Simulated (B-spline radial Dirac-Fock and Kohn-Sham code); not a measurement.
## K-shell conversion coefficients of Th against transition energy

Level of theory: a Dirac-Hartree-Slater potential of the neutral atom with a Latter tail (no hole, which puts coefficients of high multipoles low close above an edge), finite nucleus with surface currents; a radial B-spline solver. Subshells within 1 keV of threshold and pair formation are left out.

| energy (keV) | E1 | E4 | M1 | M3 | M4 | M5 |
| --- | --- | --- | --- | --- | --- | --- |
| 200 | 0.0747 | 0.818 | 2.09 | 18.5 | 41.3 | 91.6 |
| 203 | 0.0721 | 0.812 | 2.01 | 17.6 | 39.7 | 88.6 |
| 294 | 0.0312 | 0.500 | 0.716 | 5.25 | 12.2 | 28.7 |
| 335 | 0.0235 | 0.387 | 0.500 | 3.39 | 7.75 | 17.8 |
| 375 | 0.0185 | 0.305 | 0.368 | 2.33 | 5.19 | 11.6 |
| 425 | 0.0143 | 0.231 | 0.262 | 1.54 | 3.32 | 7.21 |
| 500 | 0.0103 | 0.160 | 0.169 | 0.903 | 1.86 | 3.86 |
| 715 | 0.00520 | 0.0698 | 0.0652 | 0.292 | 0.542 | 1.00 |
| 864 | 0.00369 | 0.0454 | 0.0396 | 0.166 | 0.291 | 0.506 |
| 935 | 0.00321 | 0.0380 | 0.0321 | 0.131 | 0.226 | 0.384 |
| 995 | 0.00288 | 0.0331 | 0.0273 | 0.110 | 0.186 | 0.310 |
| 1000 | 0.00285 | 0.0327 | 0.0269 | 0.108 | 0.183 | 0.305 |
| 1020 | 0.00276 | 0.0313 | 0.0256 | 0.102 | 0.172 | 0.285 |
| 1300 | 0.00182 | 0.0184 | 0.0135 | 0.0518 | 0.0823 | 0.128 |
| 1490 | 0.00145 | 0.0137 | 0.00944 | 0.0358 | 0.0554 | 0.0837 |
| 1920 | 0.000951 | 0.00806 | 0.00482 | 0.0184 | 0.0274 | 0.0393 |
| 2000 | 0.000889 | 0.00740 | 0.00433 | 0.0166 | 0.0245 | 0.0350 |
| 2120 | 0.000809 | 0.00656 | 0.00371 | 0.0143 | 0.0210 | 0.0297 |

Task: How fast do they fall between 1920 and 2120 keV?

Result: As powers of the energy: E1 E^-1.63, E4 E^-2.07, M1 E^-2.66, M3 E^-2.55, M4 E^-2.68, M5 E^-2.85.

Values without a named source are computed, but for edge energies of neutral atoms, which are taken from tables.
